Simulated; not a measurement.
Q: The mean radii <r> (bohr) of the occupied orbitals of an atom or ion are listed with their occupations. All-electron calculation, scalar-relativistic Kohn-Sham, SCAN, spin-polarised, spherical densities, finite nucleus; meta-GGA in the generalised Kohn-Sham scheme; Fermi nuclear charge, rms radius of each element as measured or else 0.836 A^(1/3) + 0.57 fm. Program: a radial shooting solver on a logarithmic mesh with Libxc functionals.

| orbital | occ. | <r> |
|---|---|---|
| 1s down | 1 | 0.01301 |
| 1s up | 1 | 0.01301 |
| 2s up | 1 | 0.05457 |
| 2s down | 1 | 0.05456 |
| 2p up | 3 | 0.05130 |
| 2p down | 3 | 0.05130 |
| 3s up | 1 | 0.1401 |
| 3s down | 1 | 0.1400 |
| 3p up | 3 | 0.1448 |
| 3p down | 3 | 0.1447 |
| 3d up | 5 | 0.1319 |
| 3d down | 5 | 0.1317 |
| 4s up | 1 | 0.2898 |
| 4s down | 1 | 0.2902 |
| 4p up | 3 | 0.3075 |
| 4p down | 3 | 0.3079 |
| 4d up | 5 | 0.3093 |
| 4d down | 5 | 0.3098 |
| 4f up | 3 | 0.2870 |

Name the element and its charge. Open shells, if any, are filled with parallel spins first.

A: Z = 95, americium, charge +46: Am46+ in [Kr] 4d10 4f3. The 1s radius gives Z: for a bare nucleus <r> = (2 gamma + 1)/(2Z) with gamma = sqrt(1 - (Z/c)^2), 0.01285 bohr for Z = 95, and screening makes it slightly larger (0.01301 here). The occupations add up to 49, and the charge is Z minus that.

Cost: the calculation behind this took 0.18 s of wall time on one thread (processor not recorded).
